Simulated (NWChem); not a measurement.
```json
[
 {"": "A", "SMILES": "O[Si@@H](Cl)CF", "formula": "CH4ClFOSi", "geometry optimised at": "PBE0/def2-SVP"},
 {"": "B", "SMILES": "CC#C[SiH2]O", "formula": "C3H6OSi", "geometry optimised at": "B3LYP/6-31G* (spherical d)"},
 {"": "C", "SMILES": "C(O)[Si@H](Cl)F", "formula": "CH4ClFOSi", "geometry optimised at": "PBE0/def2-SVP"},
 {"": "D", "SMILES": "C[Si](O)(F)Cl", "formula": "CH4ClFOSi", "geometry optimised at": "PBE0/def2-SVP"}
]
```

Rank by dipole moment, lowest first, as NWChem gives it at TPSSh/def2-SVP. Flexible species stand in one conformer each, which need not be the lowest.

D (1.17 D), A (1.49 D), C (2.29 D), B (2.70 D)
